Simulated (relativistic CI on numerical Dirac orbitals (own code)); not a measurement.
Line list: Electric-dipole lines, Hs58+

Calculated at this level of theory: Dirac-Coulomb-Breit CI, separate exchange-only KLI orbitals for each configuration, QED by a radiative potential, unscaled Slater integrals (own radial code, finite nucleus).

Configurations in the expansion (outside the closed core [Ar] 3d10): 4s2 4p6 4d10 4f4, 4s2 4p6 4d9 4f5, 4s2 4p6 4d10 4f3 5s, 4s2 4p5 4d10 4f5, 4s2 4p6 4d10 4f3 5p, 4s2 4p6 4d10 4f2 5s2, 4s 4p6 4d10 4f5, 4s2 4p6 4d9 4f4 5s, 4s2 4p6 4d10 4f2 5s 5p, 4s2 4p6 4d10 4f3 5d, 4s2 4p6 4d9 4f3 5s2, 4s2 4p6 4d10 4f2 5s 5d, 4s2 4p6 4d10 4f2 5p2, 4s2 4p6 4d10 4f3 5f, 4s2 4p6 4d10 4f3 5g, 4p6 4d10 4f6, 4s2 4p6 4d10 4f2 5p 5d, 4s2 4p6 4d10 4f3 6s, 4s2 4p5 4d10 4f3 5s2, 4s2 4p6 4d10 4f3 6d. Levels of other configurations are missing.

| λ vac (Å) | Lower | Upper | A (s⁻¹) | log gf | S velocity/length |
| --- | --- | --- | --- | --- | --- |
| 26.080 | 4s2 4p6 4d10 4f4 3F_2 [2] | 4s2 4p6 4d9 4f5 3G°_3 [346] | 2.78e+12 | 0.30 | 0.71 |
| 26.115 | 4s2 4p6 4d10 4f4 3F_2 [2] | 4s2 4p6 4d9 4f5 3G°_3 [344] | 1.91e+12 | 0.14 | 0.71 |
| 26.246 | 4s2 4p6 4d10 4f4 3H_4 [1] | 4s2 4p6 4d9 4f5 3I°_5 [293] | 3.86e+11 | -0.36 | 0.73 |
| 26.297 | 4s2 4p6 4d10 4f4 3H_4 [1] | 4s2 4p6 4d9 4f5 3G°_5 [287] | 8.75e+11 | 0.00 | 0.72 |
| 26.327 | 4s2 4p6 4d10 4f4 3H_4 [1] | 4s2 4p6 4d9 4f5 3I°_5 [280] | 1.60e+12 | 0.26 | 0.72 |
| 26.340 | 4s2 4p6 4d10 4f4 3H_4 [1] | 4s2 4p6 4d9 4f5 3H°_4 [277] | 6.01e+11 | -0.25 | 0.71 |
| 26.346 | 4s2 4p6 4d10 4f4 3H_4 [1] | 4s2 4p6 4d9 4f5 3G°_5 [276] | 1.47e+12 | 0.23 | 0.72 |
| 26.422 | 4s2 4p6 4d10 4f4 3H_4 [1] | 4s2 4p6 4d9 4f5 3I°_5 [271] | 1.10e+12 | 0.10 | 0.72 |
| 26.430 | 4s2 4p6 4d10 4f4 3H_4 [1] | 4s2 4p6 4d9 4f5 3H°_4 [270] | 1.10e+12 | 0.02 | 0.70 |
| 26.496 | 4s2 4p6 4d10 4f4 3H_4 [1] | 4s2 4p6 4d9 4f5 3H°_4 [258] | 7.05e+11 | -0.18 | 0.70 |
| 26.515 | 4s2 4p6 4d10 4f4 3H_4 [1] | 4s2 4p6 4d9 4f5 3F°_4 [254] | 5.75e+11 | -0.26 | 0.70 |
| 26.864 | 4s2 4p6 4d10 4f4 3F_2 [2] | 4s2 4p6 4d9 4f5 3D°_1 [267] | 1.44e+12 | -0.33 | 0.69 |
| 26.887 | 4s2 4p6 4d10 4f4 5I_5 [4] | 4s2 4p6 4d9 4f5 3G°_4 [399] | 4.01e+11 | -0.41 | 0.69 |
| 27.063 | 4s2 4p6 4d10 4f4 3F_2 [2] | 4s2 4p6 4d9 4f5 3F°_2 [235] | 1.66e+12 | -0.04 | 0.71 |
| 27.280 | 4s2 4p6 4d10 4f4 3H_4 [1] | 4s2 4p6 4d9 4f5 3G°_3 [182] | 1.48e+12 | 0.06 | 0.69 |
| 27.299 | 4s2 4p6 4d10 4f4 5I_5 [4] | 4s2 4p6 4d9 4f5 3K°_6 [361] | 4.08e+11 | -0.23 | 0.71 |
| 27.318 | 4s2 4p6 4d10 4f4 5I_5 [4] | 4s2 4p6 4d9 4f5 3I°_6 [360] | 3.75e+11 | -0.26 | 0.72 |
| 27.441 | 4s2 4p6 4d10 4f4 5I_5 [4] | 4s2 4p6 4d9 4f5 3H°_4 [345] | 5.15e+11 | -0.28 | 0.68 |
| 27.515 | 4s2 4p6 4d10 4f4 3K_6 [7] | 4s2 4p6 4d9 4f5 3I°_7 [382] | 3.73e+11 | -0.20 | 0.71 |
| 27.618 | 4s2 4p6 4d10 4f4 3M_8 [10] | 4s2 4p6 4d9 4f5 3L°_9 [380] | 3.34e+11 | -0.14 | 0.70 |

Terms are leading LS components. Brackets give the number of a level in order of energy, since labels repeat. The list gives strong lines, with weight on those to low levels, among the lowest 400 of 9864 levels, so that lines to higher ones, which can be the strongest, are missing. Levels whose partners in the same complex of configurations lie outside the list can be far off, and so can their lines. Rates are taken at the computed energies, electric ones in the length gauge. A velocity-to-length ratio far from 1 marks an uncertain rate.

At this charge energies of transitions that change n are usually good to better than 1 %, and those within a shell (Δn = 0) to a few per cent.

LS names give the leading component of a level, which can be under half, so a name can repeat, a term be missing and a line seem to break the LS rules.

The run behind this took 14 s of wall time on one thread (processor not recorded).
